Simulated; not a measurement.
Reactions of `CC(N)([SiH3])S`.

Program: an electronic-structure code. Geometries: PBE0-D4/def2-TZVP. ΔE: electronic, gas phase. CCSD(T)/CBS adds triple-zeta CCSD(T) − MP2 to the extrapolated MP2 energy (def2 sets, frozen cores). This one scheme is used for every species, atoms too. DFT in def2-TZVPP. No spin–orbit coupling; open shells (•) take unrestricted orbitals. Spin–orbit coupling would lower the free atoms: a little for C, S, Si. For Mg outer-core shells are correlated without core-valence functions, so the limit isn't a true one: a few kJ/mol of doubt a bond, and 10 to 20 or more in all where bonds break to atoms. Each species was taken in one conformer, which may not be the lowest.

| reaction | CCSD(T)/CBS(def2) (kJ/mol) |
| --- | --- |
| `CC(N)([SiH3])S` + `CNC(C)=O` → dimethylacetamide + `NC([SiH3])S` | ? |
| `CC(N)([SiH3])S` + `NC(O)(O)F` → `OC(O)(F)N[SiH3]` + `CC(N)S` | -44 |
| `CC(N)([SiH3])S` + `B[SiH2]CS` → `B[SiH2]C[SiH3]` + `CC(N)(S)S` | -24 |
| `CC(N)([SiH3])S` + `S[SiH2]S` → `[SiH3]S[SiH2]S` + `CC(N)S` | -66 |
| `CC(N)([SiH3])S` + H₂O → `CC(N)(O)S` + SiH₄ | ? |
| `CC(N)([SiH3])S` → `CC(S)N[SiH3]` | -56 |
| `CC(N)([SiH3])S` + `[OH][Mg][OH]` → `[OH][Mg][O][SiH3]` + `CC(N)S` | -126 |
| `CC(N)([SiH3])S` + NH₃ → `NC(N)([SiH3])S` + CH₄ | 31 |
| `CC(N)([SiH3])S` → `C[SiH](N)CS` | -163 |
| `CC(N)([SiH3])S` → 2 C• + 9 H• + N• + S• + Si• | ? |

Question: Fill in the missing values. (Best estimate.)

Answer: The calculation gave: `CC(N)([SiH3])S` + `CNC(C)=O` → dimethylacetamide + `NC([SiH3])S`: +43.9 kJ/mol; `CC(N)([SiH3])S` + H₂O → `CC(N)(O)S` + SiH₄: +42.7 kJ/mol; `CC(N)([SiH3])S` → 2 C• + 9 H• + N• + S• + Si•: +4802.8 kJ/mol.

Largest T1 diagnostic: 0.014, for `CNC(C)=O`.

Wall-clock times of runs on species here (3 to 15 atoms): PBE0-D4/def2-TZVPP single point (22 runs), 0.2 to 11 s each on 2 to 4 threads, plus one NVIDIA H100 GPU for one of the runs; CCSD(T)/def2-TZVPP single point (22 runs), 0.3 s to 13 min each on 2 to 4 threads, plus one NVIDIA H100 GPU for one of the runs. They ran on various AMD EPYC, Arm Neoverse and Intel Xeon processors (where recorded). Some hosts and some GPUs were shared, and the program was a development build.
